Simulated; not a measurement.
Er35+, 33 electrons, occupied as [Ar] 3d8 4s2 4p3 4d2 (not the ground configuration).

Method: scalar-relativistic Kohn-Sham, RPBE, spin-polarised, spherical densities, point nucleus; open shells are filled with parallel spins first (spin-orbit coupling, left out, can overturn this in heavy ions); computed with a radial shooting solver on a logarithmic mesh with Libxc functionals.

Energy parts (eV):
| part | energy |
|---|---|
| total | -333997.27 |
| kinetic | 363997.46 |
| electron-nucleus | -765957.97 |
| Hartree | 73913.33 |
| exchange-correlation | -5950.09 |

Orbitals (lengths in bohr, moments of r in powers of bohr; r(90%) holds 90 % of the orbital's charge):
orbital  occ.  eigenvalue (eV)      <r^2>  r(90%)      <r^4>
1s up       1        -58974.13  0.0005677  0.0369  8.637e-07
1s down     1        -58971.48  0.0005676  0.0369  8.635e-07
2s up       1        -11222.74   0.008799   0.134  0.0001330
2s down     1        -11211.63   0.008790   0.134  0.0001327
2p up       3        -10111.15   0.007154   0.125  0.0001009
2p down     3        -10101.28   0.007145   0.125  0.0001007
3s up       1        -3634.028    0.05547   0.322   0.004585
3s down     1        -3622.485    0.05545   0.322   0.004575
3p up       3        -3295.877    0.05520   0.326   0.004716
3p down     3        -3283.696    0.05518   0.325   0.004704
3d up       5        -2893.813    0.04497   0.303   0.003483
3d down     3        -2879.025    0.04502   0.303   0.003482
4s up       1        -1676.298     0.2230   0.629    0.06877
4s down     1        -1654.017     0.2240   0.631    0.06962
4p up       3        -1548.587     0.2347   0.649    0.07721
4p down     0        -1526.582     0.2363   0.652    0.07850
4d up       2        -1390.062     0.2337   0.657    0.07925
4d down     0        -1368.625     0.2354   0.660    0.08079

The highest occupied level is 4d up at -1390.1 eV. The configuration is held as typed, so some empty levels lie below it. The density falls to 0.001 e/bohr^3 at r = 1.14 bohr. Summed over all electrons, <r^2> = 2.482 bohr^2, which gives a Langevin (diamagnetic) susceptibility term of -1.97 x 10^-6 cm^3/mol.

The run behind this took 0.2 s (wall time) on one thread (processor not recorded).
